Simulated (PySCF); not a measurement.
Unrelated species, one level of theory. The calculation used TDDFT CAM-B3LYP/def2-SVPD, vertical, gas phase, core orbitals frozen in the response (PySCF 2.14.0, density-fitted response routines). Geometries: GFN2-xTB; one conformer of each isolated species. Triplets are in the Tamm–Dancoff approximation.

Task: Rank by computed lowest singlet excitation energy, highest first.
A. `[SiH3]C([SiH3])CCO`
B. `F[C@@H]1OCC[C@@H](F)O1`
C. `Fc1cccc(p1)C`
D. `C[Si@@H](Cl)CC#N`
E. `CC(=O)O[SiH2]CCl`
F. `C1CO[SiH](Cl)OC1`
G. `OCC[SiH2]C[SiH3]`

Result: B (8.34 eV), F (7.90 eV), D (7.61 eV), G (7.22 eV), A (7.04 eV), E (5.88 eV), C (4.72 eV).

```
                SMILES  S1 (eV)  LUMO (eV)  f (S1)  T1 (eV)  α (au)  first f ≥ 0.01 (nm)      S1 mainly
F[C@@H]1OCC[C@@H](F)O1     8.34       1.13   0.000     8.23    54.8                  143      H→L (88%)
        Cl[SiH]1OCCCO1     7.90       1.06   0.016     7.70    74.5                  157      H→L (84%)
      C[Si@@H](Cl)CC#N     7.61       0.92   0.005     6.39    77.0                  160    H→L+5 (35%)
      OCC[SiH2]C[SiH3]     7.22       0.92   0.007     6.91    94.7                  154    H→L+1 (36%)
    OCCC([SiH3])[SiH3]     7.04       0.94   0.009     6.76    95.5                  164      H→L (52%)
      CC(=O)O[SiH2]CCl     5.88       0.88   0.000     5.40    80.7                  181  H-1→L+1 (77%)
          Cc1cccc(F)p1     4.72      -0.57   0.006     3.13    93.3                  244    H-1→L (57%)
```

H and L stand for HOMO and LUMO.

Mean S1 by what the SMILES shows (count): single bonds only 7.63 eV (4); a double or triple bond but no aromatic ring 6.74 eV (2).

- `F[C@@H]1OCC[C@@H](F)O1`: Löwdin shares by element: HOMO oxygen 60%, carbon 19% or more (atoms not listed hold the other 21%); LUMO carbon 30% or more, hydrogen 22% or more (atoms not listed hold the other 48%).
- `Cl[SiH]1OCCCO1`: Löwdin shares by element: HOMO oxygen 43%, silicon 10%, hydrogen 9% or more (atoms not listed hold the other 38%); LUMO carbon 34%, silicon 15% (atoms not listed hold the other 52%).
- `C[Si@@H](Cl)CC#N`: Löwdin shares by element: HOMO carbon 34% or more, nitrogen 23%, chlorine 20% (atoms not listed hold the other 24%); LUMO carbon 26% or more, silicon 20%, chlorine 10% (atoms not listed hold the other 43%).
- `OCC[SiH2]C[SiH3]`: Löwdin shares by element: HOMO oxygen 58%, carbon 23% or more, hydrogen 8% or more; LUMO silicon 40%, carbon 10% or more, hydrogen 7% or more (atoms not listed hold the other 43%).
- `OCCC([SiH3])[SiH3]`: Löwdin shares by element: HOMO silicon 23%, oxygen 18%, carbon 16% or more (atoms not listed hold the other 42%); LUMO oxygen 22%, hydrogen 14% or more, carbon 13% or more, silicon 10% or more (atoms not listed hold the other 42%).
- `CC(=O)O[SiH2]CCl`: S1 has the pattern of n→π* at C=O.
- `Cc1cccc(F)p1`: Löwdin shares by element: HOMO carbon 45% or more, phosphorus 32% (atoms not listed hold the other 23%); LUMO carbon 46% or more, phosphorus 33% (atoms not listed hold the other 20%).

Timing: 7 timed runs behind this (TDDFT CAM-B3LYP/def2-SVPD; inputs of 12 to 18 atoms) took 40 s to 3 min of wall time each (median 47 s), on one thread of various Arm Neoverse and Intel Xeon processors (where recorded). Some hosts were shared with other jobs, which can slow a run.
